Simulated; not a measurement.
Species: Rb4+. Configuration: [Ar] 3d10 4s2 4p2.5 4f0.5 (fractional occupations, a model configuration).

Calculated with a radial shooting solver on a logarithmic mesh with Libxc functionals: Dirac Kohn-Sham, BLYP, spin-unpolarised, spherical densities, finite nucleus; open shells are shared between the two j in proportion to 2j + 1; Fermi nuclear charge, rms radius 4.2036 fm.

Energy parts (eV):
total: -80994.652
kinetic: 83309.546
electron-nucleus: -193734.276
Hartree: 32138.407
exchange-correlation: -2708.329

Orbitals (lengths in bohr, moments of r in powers of bohr; <r^-3> diverges for s and p1/2; r(max) is where P^2 peaks):
| orbital | occ. | eigenvalue (eV) | <1/r> | <r^-3> | r(max) | <r^2> |
|---|---|---|---|---|---|---|
| 1s1/2 | 2 | -15089.63 | 37.88 | - | 0.02628 | 0.002187 |
| 2s1/2 | 2 | -2064.956 | 8.503 | - | 0.1496 | 0.03722 |
| 2p1/2 | 2 | -1878.720 | 8.475 | - | 0.1172 | 0.02844 |
| 2p3/2 | 4 | -1817.866 | 8.163 | 1567 | 0.1206 | 0.02986 |
| 3s1/2 | 2 | -353.9640 | 2.827 | - | 0.4508 | 0.2988 |
| 3p1/2 | 2 | -287.1989 | 2.716 | - | 0.4401 | 0.3050 |
| 3p3/2 | 4 | -278.0230 | 2.641 | 238.7 | 0.4490 | 0.3173 |
| 3d3/2 | 4 | -161.0572 | 2.412 | 32.01 | 0.3905 | 0.3302 |
| 3d5/2 | 6 | -159.4913 | 2.393 | 30.85 | 0.3932 | 0.3348 |
| 4s1/2 | 2 | -81.2550 | 0.9999 | - | 1.214 | 2.053 |
| 4p1/2 | 0.833333 | -63.8707 | 0.8977 | - | 1.316 | 2.502 |
| 4p3/2 | 1.66667 | -62.6427 | 0.8806 | 32.18 | 1.338 | 2.583 |
| 4d3/2 | 0 | -37.3569 | 0.6681 | 2.921 | 1.680 | 4.374 |
| 4d5/2 | 0 | -37.2161 | 0.6652 | 2.829 | 1.688 | 4.409 |
| 4f5/2 | 0.214286 | -18.9557 | 0.3695 | 0.09501 | 2.751 | 11.46 |
| 4f7/2 | 0.285714 | -18.9536 | 0.3694 | 0.09486 | 2.752 | 11.46 |
| 5s1/2 | 0 | -31.6768 | 0.4527 | - | 2.807 | 9.675 |
| 5p1/2 | 0 | -26.4271 | 0.4069 | - | 3.139 | 12.08 |
| 5p3/2 | 0 | -26.1139 | 0.4018 | 8.248 | 3.178 | 12.36 |
| 5f5/2 | 0 | -11.3665 | 0.2223 | 0.04832 | 6.185 | 41.33 |
| 5f7/2 | 0 | -11.3653 | 0.2222 | 0.04823 | 6.186 | 41.34 |

The highest occupied level is 4f7/2 at -18.954 eV. The configuration is held as typed, so some empty levels lie below it. Summed over all electrons, <r^2> = 22.29 bohr^2, which gives a Langevin (diamagnetic) susceptibility term of -17.7 x 10^-6 cm^3/mol.

Time and hardware: the calculation behind this took 0.16 s of wall time on one thread (processor not recorded).
